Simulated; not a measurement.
Reactions of C3H10N2 (`CNCNC`).

Isolated molecules relaxed with PBE0-D4/def2-TZVP; ΔE leaves out vibrations. CCSD(T)/CBS adds triple-zeta CCSD(T) − MP2 to the extrapolated MP2 energy (def2 sets, frozen cores). This one scheme is used for every species. Each species was taken in one conformer, which may not be the lowest.

Question: Order these by ΔE at CCSD(T)/CBS, lowest first. (Best estimate.)
A. `CNCNC` + CH₃SH → `CNCSC` + CH₃NH₂
B. `CNCNC` + `COB(O)OC` → `COB(OC)OC` + `CNCN`
C. `CNCNC` + `COCS` → `COCSC` + `CNCN`

Answer: C (-0.33 eV), A (-0.15 eV), B (+0.23 eV).

Largest T1 diagnostic: 0.012, for `COB(OC)OC`.

Wall-clock times of runs on species here: PBE0-D4/def2-TZVP vibrational analysis (6 runs), 7.5 s to 3.2 min each. They ran on 2 to 4 threads of various AMD EPYC, Arm Neoverse and Intel Xeon processors (where recorded), plus one NVIDIA H100 GPU for one of the runs. Some shared hosts and GPUs; development build.
